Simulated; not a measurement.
Consider the ligand exchange at the In–Br bond: `[F][In]([SH])[Br]` + CH₃OH → `C[O][In]([F])[SH]` + HBr.

Gas-phase electronic energies from the program, PBE0-D4/def2-TZVP geometries. CCSD(T)/CBS is the MP2 limit (def2-TZVPP, def2-QZVPP) plus CCSD(T) − MP2 in def2-TZVPP, frozen cores. This one scheme is used for every species. def2 core potentials past Kr. For Br, In outer-core shells are correlated without core-valence functions, which leaves a few kJ/mol of doubt a bond. Scalar relativity is left out up to krypton. Each species was taken in one conformer, which may not be the lowest.

```tsv
species	HF/CBS(def2) energy (Eh)
`[F][In]([SH])[Br]`	-3259.44499
CH₃OH	-115.10180
`C[O][In]([F])[SH]`	-801.43847
HBr	-2573.05821
```

(1) Work out ΔE.

Largest T1 diagnostic among the species: 0.016.

Answers

(1) ΔE = (-801.43847) + (-2573.05821) − (-3259.44499) − (-115.10180) = 0.05011 Eh = +1.36 eV. CCSD(T)/CBS gives +1.13 eV.

In def2-TZVPP, CCSD(T) changes the Hartree–Fock value by −0.28 eV (the triples alone add −0.04 eV) and MP2 changes it by −0.26 eV. Leaving LDA and LC-ωPBE aside and taking each functional with its dispersion term where it has one, the values, not all of them listed here, spread over 0.22 eV, from BLYP-D4 to BHLYP-D4. LDA lies −0.04 eV from PBE without D4.

Wall-clock times of runs on species here (2 to 9 atoms): BLYP-D4/def2-TZVPP single point (4 runs), 0.44 to 1.8 s each on 2 to 4 threads; CCSD(T)/def2-QZVPP single point (2 runs), 6.5 to 87 s each on 2 threads. They ran on AMD EPYC 7R13 or Intel Xeon at 2.8 GHz (where recorded). Some hosts were shared, so the times are rough. The program was a development build.
